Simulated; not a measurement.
Start from `O=C(S)O[SiH3]` and change one atom or group to get `CCC(=O)S`.

PBE0-D4/def2-TZVP geometries, multiplicity 1. Each molecule was computed in one conformer, which needn't be the lowest.

```
                                          property  `O=C(S)O[SiH3]`
             HOMO energy (ωB97M-V/def2-TZVPP) / eV           -10.31
size of the dipole moment (ωB97M-V/def2-TZVPP) / D             2.34
  size of the dipole moment (B3LYP/def2-TZVPP) / D             2.35
               LUMO energy (B3LYP/def2-TZVPP) / eV            -0.53
                HOMO energy (PBE0/def2-TZVPP) / eV            -8.10
           HOMO–LUMO gap (ωB97M-V/def2-TZVPP) / eV            11.87
```

Give the same properties after the change, and the shifts. (Best estimate.)

The program gave:
```json
{"property": "HOMO energy (ωB97M-V/def2-TZVPP) / eV", "`CCC(=O)S`": "-9.92", "shift": "0.39"}
{"property": "size of the dipole moment (ωB97M-V/def2-TZVPP) / D", "`CCC(=O)S`": "1.77", "shift": "-0.57"}
{"property": "size of the dipole moment (B3LYP/def2-TZVPP) / D", "`CCC(=O)S`": "1.77", "shift": "-0.58"}
{"property": "LUMO energy (B3LYP/def2-TZVPP) / eV", "`CCC(=O)S`": "-0.82", "shift": "-0.29"}
{"property": "HOMO energy (PBE0/def2-TZVPP) / eV", "`CCC(=O)S`": "-7.64", "shift": "0.46"}
{"property": "HOMO–LUMO gap (ωB97M-V/def2-TZVPP) / eV", "`CCC(=O)S`": "11.62", "shift": "-0.25"}
```

With PBE0 the HOMO rises by 0.46 eV and the LUMO falls by 0.29 eV, so the gap narrows by about 0.75 eV. PBE moves the HOMO by 0.68 eV and ωB97M-V by 0.39 eV. Dipoles are sizes alone; their direction can turn.

B3LYP here is the variant with VWN-RPA as its local correlation; programs differ in this.

Positive LUMOs are unbound, so they and the gaps depend on the basis.

Wall-clock times of runs on species here (9 to 11 atoms): PBE0-D4/def2-TZVPP single point (2 runs), 2.4 to 2.6 s each; B97M-V/def2-TZVPP single point, 6.5 s; wB97M-V/def2-TZVPP single point (2 runs), 8.5 to 10 s each; PBE0-D4/def2-TZVP relaxation (2 runs), 23 to 40 s each; PBE0-D4/def2-TZVP vibrational analysis, 92 s. They ran on 4 threads of Arm Neoverse V2. The hosts were shared, so the times are rough. The program was a development build.
